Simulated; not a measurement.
The uranium ion U47+, 45 electrons, occupied as [Kr] 4d9.

Method: Dirac Kohn-Sham, exchange-only PBE, spin-unpolarised, spherical densities, finite nucleus; open shells fill j = l - 1/2 first; Fermi nuclear charge, rms radius 5.8571 fm; computed with a radial shooting solver on a logarithmic mesh with Libxc functionals.

Energy parts (hartree):
| part | energy |
|---|---|
| total | -26594.2409 |
| kinetic | 32835.5737 |
| electron-nucleus | -64897.7010 |
| Hartree | 5852.1519 |
| exchange | -384.2655 |

Orbitals (lengths in bohr, moments of r in powers of bohr):
orbital  occ.  eigenvalue (hartree)      <r^2>
1s1/2       2             -4331.057  0.0002621
2s1/2       2             -874.9507   0.003860
2p1/2       2             -847.4070   0.002657
2p3/2       4             -706.7823   0.003821
3s1/2       2             -280.2844    0.02461
3p1/2       2             -267.7937    0.02207
3p3/2       4             -234.8284    0.02789
3d3/2       4             -215.0312    0.02089
3d5/2       6             -208.3246    0.02242
4s1/2       2             -122.7912     0.1017
4p1/2       2             -117.1820    0.09958
4p3/2       4             -106.8819     0.1188
4d3/2       4             -98.10545     0.1116
4d5/2       5             -96.03648     0.1169

The highest occupied level is 4d5/2 at -2613.3 eV. For comparison, the ionisation energy in NIST's Atomic Spectra Database is 2646 eV (theoretical). In exact Kohn-Sham theory the highest level is minus the ionisation energy; the functional's error, spin-orbit coupling or QED terms that a run lacks, the filling of open shells and the uncertainty of a tabulated value can all part the two. The electron density at the nucleus is 6.13e+06 e/bohr^3. Summed over all electrons, <r^2> = 2.361 bohr^2, which gives a Langevin (diamagnetic) susceptibility term of -1.87 x 10^-6 cm^3/mol.

Beside tabulated values, note that spin-unpolarised runs miss the spin-polarisation part of the exchange energy of open shells.

The run behind this took 0.11 s of wall time on one thread (processor not recorded).
